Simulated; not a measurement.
Reactions of C$_{2}$H$_{6}$BFS (`CB(S)CF`).

Calculated with an electronic-structure code (gas phase, PBE0-D4/def2-TZVP geometries, no zero-point term in ΔE). CCSD(T)/CBS is the MP2 limit (def2-TZVPP, def2-QZVPP) plus CCSD(T) − MP2 in def2-TZVPP, frozen cores. This one scheme is used for every species, atoms too. Functionals use def2-TZVPP. No spin–orbit coupling; open shells (•) take unrestricted orbitals. Spin–orbit coupling would lower the free atoms: a little for F. One conformer a species, not always the lowest.

```
                                   reaction  CCSD(T)/CBS(def2) (kJ/mol)
             `CB(S)CF` → `[CH2]B(C)S`• + F•                         444
    `CB(S)CF` + `CC=N` → `CB(C)S` + `N=CCF`                           ?
    `CB(S)CF` + SiH₄ → `CB([SiH3])CF` + H₂S                         109
`CB(S)CF` + `NC(F)S` → `CB(S)C(N)F` + `FCS`                         -12
                      `CB(S)CF` → `CCB(F)S`                        -176
 `CB(S)CF` + NH₃ → `CB(N)S` + fluoromethane                           ?
```

Question: Fill in the missing values. (An estimate is asked.)

Answer: the program gave: `CB(S)CF` + `CC=N` → `CB(C)S` + `N=CCF`: -12.4 kJ/mol; `CB(S)CF` + NH₃ → `CB(N)S` + fluoromethane: -105.4 kJ/mol.

Largest T1 diagnostic: 0.015, for `[CH2]B(C)S`•.

Wall-clock times of runs on species here: PBE0-D4/def2-TZVP vibrational analysis (12 runs), 2.9 s to 2.7 min each. They ran on 2 to 4 threads of various AMD EPYC and Arm Neoverse processors (where recorded). Some shared hosts; development build.
